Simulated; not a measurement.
A geometry optimisation was started from the structure below. WH6, start shape: pentagonal pyramidal.

```xyz
7

W      0.0000     0.0000    -0.0808
H      0.0000     0.0000     1.7797
H      1.8424     0.0000    -0.3398
H      0.5693     1.7523    -0.3398
H     -1.4906     1.0830    -0.3398
H     -1.4906    -1.0830    -0.3398
H      0.5693    -1.7523    -0.3398
```
Charge 0, spin multiplicity 1.

Problem. Describe the outcome of relaxing it with MP2/def2-TZVP with def2 ECPs, restricted, no frozen orbitals as run.

Solution. After 6 energy evaluations the energy has fallen by 61.7 kcal/mol and the intended bonds are there, in a shape that is six-coordinate with largest angles of 119° and 119°. The end point (C5v): minimum.

Final distances W1–H2 1.731 Å, W1–H3 1.675 Å, W1–H4 1.675 Å, W1–H5 1.675 Å, W1–H6 1.675 Å, W1–H7 1.675 Å; angles at W1 64, 64, 64, 64, 64, 115, 115, 115, 115, 115, 119, 119, 119, 119, 119°.

Another start of this set ends 0.76 kcal/mol lower at this level (six-coordinate with largest angles of 118° and 118°; that end against this one: sorted bond angles differing by up to 48°; C3v). Spin–orbit coupling is left out, which matters for heavy atoms. Bonds are judged by distance (1.2 times the sum of covalent radii, 1.32 for bridging hydrogen, 1.5 where pieces are held stiffly; atoms across a flat four-ring of two O, N, S or halogen bridges, and doubly bridged s-block atoms, are not joined).
